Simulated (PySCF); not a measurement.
At (astatine, neutral) across methods

[Xe] 4f14 5d10 6s1 6p5 6d1, one real determinant (an excited configuration). Calculation: PySCF 2.14, in aug-cc-pVTZ-PP with one added diffuse shell each of d, f type with ECP60MDF (6s5p5d3f, 67 functions); scalar relativity through the core potential.

```json
{"method": "UHF", "E (hartree)": "-260.57455", "mean ε 6p α (eV)": "-15.511", "mean ε 6p β (eV)": "-11.644", "mean ε 6d α (eV)": "-1.912", "Σ⟨r²⟩ (bohr²)": "102.7", "⟨S²⟩": "3.766"}
{"method": "M06-2X", "E (hartree)": "-261.5726", "mean ε 6p α (eV)": "-13.721", "mean ε 6p β (eV)": "-10.845", "mean ε 6d α (eV)": "-1.527", "Σ⟨r²⟩ (bohr²)": "98.75", "⟨S²⟩": "3.776"}
{"method": "r2SCAN0", "E (hartree)": "-261.7500", "mean ε 6p α (eV)": "-12.484", "mean ε 6p β (eV)": "-10.318", "mean ε 6d α (eV)": "-1.158", "Σ⟨r²⟩ (bohr²)": "98.02", "⟨S²⟩": "3.758"}
{"method": "PBE", "E (hartree)": "-261.7251", "mean ε 6p α (eV)": "-10.805", "mean ε 6p β (eV)": "-9.449", "mean ε 6d α (eV)": "-0.855", "Σ⟨r²⟩ (bohr²)": "98.95", "⟨S²⟩": "3.753"}
{"method": "PBE0", "E (hartree)": "-261.7005", "mean ε 6p α (eV)": "-12.134", "mean ε 6p β (eV)": "-10.251", "mean ε 6d α (eV)": "-1.196", "Σ⟨r²⟩ (bohr²)": "98.64", "⟨S²⟩": "3.754"}
{"method": "TPSSh", "E (hartree)": "-261.6201", "mean ε 6p α (eV)": "-11.447", "mean ε 6p β (eV)": "-9.803", "mean ε 6d α (eV)": "-0.928", "Σ⟨r²⟩ (bohr²)": "99.02", "⟨S²⟩": "3.754"}
{"method": "BHandHLYP", "E (hartree)": "-261.5818", "mean ε 6p α (eV)": "-13.234", "mean ε 6p β (eV)": "-11.001", "mean ε 6d α (eV)": "-1.392", "Σ⟨r²⟩ (bohr²)": "99.84", "⟨S²⟩": "3.756"}
{"method": "LDA", "E (hartree)": "-261.3744", "mean ε 6p α (eV)": "-10.883", "mean ε 6p β (eV)": "-9.656", "mean ε 6d α (eV)": "-0.822", "Σ⟨r²⟩ (bohr²)": "97.95", "⟨S²⟩": "3.752"}
```

Estimate the same row for r2SCAN.

E (hartree) = -261.8094; mean ε 6p α (eV) = -11.319; mean ε 6p β (eV) = -9.581; mean ε 6d α (eV) = -0.813; Σ⟨r²⟩ (bohr²) = 98.54; ⟨S²⟩ = 3.757.

⟨L²⟩ = 7.89 against 12 for a pure F term, so this real determinant mixes terms. Energies and moments cover only the electrons outside the core potential. Spin-orbit coupling, absent here, splits the open shell strongly. The outer electron is Rydberg-like, and this basis confines it to a smaller radius and binds it less than a complete one would.
